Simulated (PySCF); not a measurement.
CHF₂, charge -1, singlet, at a GFN2-xTB geometry (in this run its highest filled SCF level lies above zero, so its values depend strongly on the basis, on diffuse functions most of all); HF/STO-3G (PySCF).

This input is right and runs as meant.

PySCF was given this input:
```python
from pyscf import gto, scf

mol = gto.M(
    atom='''
C 
F  1 1.464240
F  1 1.464240 2 101.254718
H  1 1.138987 2 100.971291 3 103.664690
''',
    basis='sto-3g',
    charge=-1,
    spin=0,
    verbose=4,
)

mf = scf.RHF(mol)
mf.kernel()
```

It converges to -233.80306 Eh.

Edit:
```diff
 mf = scf.RHF(mol)
-mf.kernel()
+mf.kernel
+print('E =', mf.e_tot)
```

What does the program do after this edit?

mf.kernel was named but not called. No SCF is run; the script ends without an error and prints an energy of 0.

Edit:
```diff
     charge=-1,
-    spin=0,
+    spin=1,
 )
```

What does the program do after this edit?

spin was given the multiplicity 2S+1, but PySCF reads 2S. The program stops before any SCF cycle: `RuntimeError: Electron number 26 and spin 1 are not consistent`.

Edit:
```diff
     charge=-1,
-    spin=0,
+    spin=2,
 )
-mf = scf.RHF(mol)
+mf = scf.UHF(mol)
 mf.kernel()
```

What happens when this is run?

The spin was typed as 2, another state of the same parity. The run ends without an error, but with the wrong result: -233.53286 Eh against -233.80306 Eh for the correct input (169.6 kcal/mol). Signs: electrons (alpha, beta) 14, 12 in place of 13, 13; <S^2> 2.02 in place of 0.00.

Edit:
```diff
 F  1 1.464240 2 101.254718
-H  1 1.138987 2 100.971291 3 103.664690
+H  1 100.971291 2 1.138987 3 103.664690
 ''',
```

What does the program do after this edit?

Distance and angle are swapped in row 4. The run doesn't converge: `SCF not converged.`.

Edit:
```diff
 F  1 1.464240 2 101.254718
-H  1 1.138987 2 100.971291 3 103.664690
+H  1 1.138987 2 1.762281 3 103.664690
 ''',
```

Predict the outcome of the edited job.

The angle in row 4 of the Z-matrix is in radians. The run ends without an error, but with the wrong result: -230.02581 Eh against -233.80306 Eh for the correct input (3.78 Eh). Signs: nuclear repulsion 77.64 Eh in place of 65.47 Eh.
